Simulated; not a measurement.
Species: Bi I. Configuration: [Hg] 6p3.

All-electron calculation, scalar-relativistic Kohn-Sham, MS2 meta-GGA, spin-polarised, spherical densities, finite nucleus; open shells are filled with parallel spins first (spin-orbit coupling, left out, can overturn this in heavy ions); meta-GGA in the generalised Kohn-Sham scheme; Fermi nuclear charge, rms radius 5.5211 fm. Program: a radial shooting solver on a logarithmic mesh with Libxc functionals.

Energy parts (hartree):
total: -21523.8075
kinetic: 24396.9844
electron-nucleus: -53789.9913
Hartree: 8262.3926
exchange-correlation: -393.1932

Orbitals (lengths in bohr, moments of r in powers of bohr):
| orbital | occ. | eigenvalue (hartree) | <r> |
|---|---|---|---|
| 1s up | 1 | -3332.306 | 0.01579 |
| 1s down | 1 | -3332.304 | 0.01579 |
| 2s up | 1 | -599.1342 | 0.06645 |
| 2s down | 1 | -599.1340 | 0.06645 |
| 2p up | 3 | -512.4227 | 0.06054 |
| 2p down | 3 | -512.4219 | 0.06054 |
| 3s up | 1 | -144.8147 | 0.1715 |
| 3s down | 1 | -144.8137 | 0.1715 |
| 3p up | 3 | -119.9705 | 0.1737 |
| 3p down | 3 | -119.9694 | 0.1737 |
| 3d up | 5 | -95.01431 | 0.1575 |
| 3d down | 5 | -95.01338 | 0.1575 |
| 4s up | 1 | -33.35653 | 0.3768 |
| 4s down | 1 | -33.35561 | 0.3768 |
| 4p up | 3 | -25.19898 | 0.4022 |
| 4p down | 3 | -25.19809 | 0.4022 |
| 4d up | 5 | -15.85702 | 0.4223 |
| 4d down | 5 | -15.85574 | 0.4223 |
| 4f up | 7 | -5.60401 | 0.4411 |
| 4f down | 7 | -5.60203 | 0.4411 |
| 5s up | 1 | -5.80751 | 0.8328 |
| 5s down | 1 | -5.80669 | 0.8333 |
| 5p up | 3 | -3.53630 | 0.9487 |
| 5p down | 3 | -3.53688 | 0.9485 |
| 5d up | 5 | -0.99439 | 1.239 |
| 5d down | 5 | -0.98592 | 1.227 |
| 6s up | 1 | -0.55373 | 2.224 |
| 6s down | 1 | -0.48401 | 2.166 |
| 6p up | 3 | -0.19739 | 2.986 |
| 6p down | 0 | -0.11669 | 3.070 |

The highest occupied level is 6p up at -5.371 eV. The electron density at the nucleus is 3.212e+06 e/bohr^3 (large components only). Spin moment in Bohr magnetons: 3. The spin density at the nucleus is -22.08 e/bohr^3 (1s -0.48, 2s 0.38, 3s 0.78, 4s 0.87, 5s 4.35, 6s -27.98). Summed over all electrons, <r^2> = 74.22 bohr^2, which gives a Langevin (diamagnetic) susceptibility term of -58.8 x 10^-6 cm^3/mol. For comparison, the ionisation energy in NIST's Atomic Spectra Database is 7.286 eV (measured). In exact Kohn-Sham theory the highest level is minus the ionisation energy, but local and semilocal functionals leave it too shallow, through self-interaction and a potential that decays too fast; potentials with the right tail come closer. The density falls to 0.001 e/bohr^3 at r = 4.72 bohr.

The calculation behind this took 0.27 s of wall time on one thread (processor not recorded).
